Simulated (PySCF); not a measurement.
# How methods differ on the ionisation energy of Pu

Pu [Rn] 5f6 7s2 [5f5/2^6, M_J = 0] → Pu⁺ [Rn] 5f6 7s1 [5f5/2^6 7s1/2^1, M_J = 1/2], as a difference of total energies. All numbers are calculated (PySCF 2.14, the two-component X2C-1e Hamiltonian, in dyall-v2z). Correlated levels: [Kr] 4d10 4f14 frozen; the 180 highest virtual spinors dropped. "Screened" scales the spin-orbit matrix elements by Boettger's factors to mimic the two-electron term; Breit and QED terms are absent.

```tsv
method	ionisation energy (eV)
GHF (spin-free)	4.745
GMP2 (spin-free)	5.887
GHF (screened spin-orbit)	4.766
GMP2 (screened spin-orbit)	5.923
```

Task: How much does correlation contribute at GMP2 (screened spin-orbit)?

Result: 5.923 − (4.766) = 1.157 eV, measured against GHF (screened spin-orbit).

The spin-free rows relax to the high-spin LS determinant and lack the spin-orbit shift.

The labels give the starting determinants; with spin-orbit coupling the two ends relaxed to ⟨J²⟩ = 4.37, ⟨L²⟩ = 11.37, ⟨S²⟩ = 11.33 and ⟨J²⟩ = 5.19, ⟨L²⟩ = 11.46, ⟨S²⟩ = 14.95.

The determinant of Pu and of Pu⁺ mixes levels of different J (the jj label is only the starting occupation), so the difference between spin-free and spin-orbit rows is not the physical spin-orbit shift.

For comparison: 6.026 eV (measured; NIST Atomic Spectra Database, ionization energies).
